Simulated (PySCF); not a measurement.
C$_{4}$H$_{5}$, charge +1, singlet, at a GFN2-xTB geometry (a state made from the parent by changing its charge). Base run: DF-R2SCAN/6-31G** (PySCF).

Here is a job for PySCF.
```python
from pyscf import gto, scf, dft

mol = gto.M(
    atom='''
C    -1.494238   -1.060110   -0.615231
C    -0.412442   -0.480098   -0.355467
C     0.194795    0.543183    0.481223
C     1.472258    0.893946    0.457085
H    -2.406917   -1.560709   -0.845536
H     0.322502   -0.954709   -1.039145
H    -0.520280    1.007255    1.148688
H     2.216466    0.458326   -0.190678
H     1.825998    1.668317    1.121014
''',
    basis='6-31g**',
    charge=1,
    spin=0,
    verbose=4,
)

mf = dft.RKS(mol)
mf.xc = 'r2scan'
mf = mf.density_fit(auxbasis='def2-universal-jkfit')
mf.kernel()
```

Variants of this job, named by their change:

```tsv
change	basis functions	E (Eh)	HOMO (eV)	HOMO-LUMO gap (eV)	core-seconds (rough)
base	81	-154.90025	-12.49	1.81	10
basis = STO-3G	25	-153.03004	-11.76	1.78	4
basis = 6-31G	46	-154.85888	-12.50	1.80	6
basis = LANL2DZ	46	-154.87034	-12.58	1.80	6
basis = pcseg-0	46	-154.48669	-12.81	1.88	6
basis = 6-31G*	66	-154.88963	-12.47	1.80	9
basis = def2-SVP	81	-154.77801	-12.65	1.85	10
basis = 6-31+G*	82	-154.89145	-12.54	1.81	10
basis = 6-311++G**	123	-154.93596	-12.60	1.84	20
basis = 6-311+G(2d,p)	138	-154.94082	-12.59	1.85	20
basis = pcseg-2	190	-154.95379	-12.59	1.86	30
basis = def2-TZVPD	193	-154.95492	-12.59	1.87	30
basis = def2-TZVPP	194	-154.95671	-12.59	1.87	30
```

Totals compare only among sets that treat the same electrons; sets with core potentials leave the core out.
